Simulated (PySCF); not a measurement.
H4F4Ga2N2, singlet, at a GFN2-xTB geometry (such geometries of metal compounds can be far from the true shape) (in this run its highest filled SCF level lies above zero, so its values depend strongly on the basis, on diffuse functions most of all); PySCF with R2SCAN/STO-3G.

Input for PySCF:
```python
from pyscf import gto, scf, dft

mol = gto.Mole()
mol.atom = '''
    Ga    1.378272   -0.044728   -0.009360
    Ga   -1.378272    0.044728    0.009360
    N     0.046470    1.436085   -0.019792
    H     0.060170    2.031895   -0.849678
    H     0.072050    2.054156    0.793364
    F     2.253309   -0.052446    1.485187
    F     2.231611   -0.093101   -1.515644
    N    -0.046470   -1.436085    0.019792
    H    -0.072050   -2.054156   -0.793364
    H    -0.060170   -2.031895    0.849678
    F    -2.231611    0.093101    1.515644
    F    -2.253309    0.052446   -1.485187
'''
mol.basis = 'sto-3g'
mol.charge = 0
mol.spin = 0
mol.verbose = 4
mol.build()

mf = dft.RKS(mol)
mf.xc = 'r2scan'
mf.kernel()
```

The log (banner, timings and long lists left out):

```
PySCF version 2.14.0

[INPUT] verbose = 4
[INPUT] num. atoms = 12
[INPUT] num. electrons = 116
[INPUT] charge = 0
[INPUT] spin (= nelec alpha-beta = 2S) = 0
[INPUT] symmetry False subgroup None
[INPUT] Mole.unit = angstrom
[INPUT] Symbol           X                Y                Z      unit          X                Y                Z       unit  Magmom
[...]
nuclear repulsion = 1158.89732251848
number of shells = 38
number of NR pGTOs = 210
number of NR cGTOs = 70
basis = sto-3g
ecp = {}

******** <class 'pyscf.dft.rks.RKS'> ********
method = RKS
initial guess = minao
damping factor = 0
level_shift factor = 0
DIIS = <class 'pyscf.scf.diis.CDIIS'>
diis_start_cycle = 1
diis_space = 8
diis_damp = 0
SCF conv_tol = 1e-09
SCF conv_tol_grad = None
SCF max_cycles = 50
direct_scf = True
direct_scf_tol = 1e-13
XC library pyscf.dft.libxc version 7.1.2
    S. Lehtola, C. Steigemann, M. J. T. Oliveira, and M. A. L. Marques,  SoftwareX 7, 1–5 (2018)
XC functionals = r2scan
    J. W. Furness, A. D. Kaplan, J. Ning, J. P. Perdew, and J. Sun,  J. Phys. Chem. Lett. 11, 8208–8215 (2020)
    J. W. Furness, A. D. Kaplan, J. Ning, J. P. Perdew, and J. Sun,  J. Phys. Chem. Lett. 11, 9248–9248 (2020)
    J. W. Furness, A. D. Kaplan, J. Ning, J. P. Perdew, and J. Sun,  J. Phys. Chem. Lett. 11, 8208–8215 (2020)
    J. W. Furness, A. D. Kaplan, J. Ning, J. P. Perdew, and J. Sun,  J. Phys. Chem. Lett. 11, 9248–9248 (2020)
radial grids:
    Treutler-Ahlrichs [JCP 102, 346 (1995); DOI:10.1063/1.469408] (M4) radial grids

becke partition: Becke, JCP 88, 2547 (1988); DOI:10.1063/1.454033
pruning grids: <function nwchem_prune>
grids dens level: 3
symmetrized grids: False
atomic radii adjust function: <function treutler_atomic_radii_adjust>
small_rho_cutoff = 0
Set gradient conv threshold to 3.16228e-05
Initial guess from minao.
tot grids = 165896
init E= -4304.82983400308
[...]
cycle= 1 E= -4308.2459162264  delta_E= -3.42  |g|= 0.797  |ddm|= 4.32
[...]
cycle= 2 E= -4251.63513037961  delta_E= 56.6  |g|= 15.2  |ddm|= 14.5
[...]
cycle= 3 E= -4297.31968890548  delta_E= -45.7  |g|= 7.38  |ddm|= 9.65
[...]
cycle= 4 E= -4301.28541988562  delta_E= -3.97  |g|= 5.98  |ddm|= 1.54
[...]
cycle= 5 E= -4303.63626654241  delta_E= -2.35  |g|= 4.84  |ddm|= 1.22
[...]
cycle= 6 E= -4307.97659173315  delta_E= -4.34  |g|= 1.45  |ddm|= 4.12
[...]
cycle= 7 E= -4308.62541711721  delta_E= -0.649  |g|= 0.255  |ddm|= 3.48
[...]
cycle= 8 E= -4308.51163751038  delta_E= 0.114  |g|= 0.635  |ddm|= 1.88
[...]
cycle= 9 E= -4308.64421980932  delta_E= -0.133  |g|= 0.0818  |ddm|= 1.51
[...]
cycle= 10 E= -4308.64592924301  delta_E= -0.00171  |g|= 0.0362  |ddm|= 0.229
[...]
cycle= 11 E= -4308.64636289723  delta_E= -0.000434  |g|= 0.0208  |ddm|= 0.156
[...]
cycle= 12 E= -4308.64654000123  delta_E= -0.000177  |g|= 0.000721  |ddm|= 0.0508
[...]
cycle= 13 E= -4308.64653899334  delta_E= 1.01e-06  |g|= 0.00177  |ddm|= 0.00578
[...]
cycle= 14 E= -4308.64654029267  delta_E= -1.3e-06  |g|= 5.02e-05  |ddm|= 0.00421
[...]
cycle= 15 E= -4308.64654029404  delta_E= -1.37e-09  |g|= 1.1e-05  |ddm|= 0.00029
[...]
cycle= 16 E= -4308.6465402941  delta_E= -6.09e-11  |g|= 2.11e-06  |ddm|= 3.77e-05
[...]
Extra cycle  E= -4308.64654029411  delta_E= -1e-11  |g|= 5.15e-06  |ddm|= 1.58e-05
converged SCF energy = -4308.64654029411
```
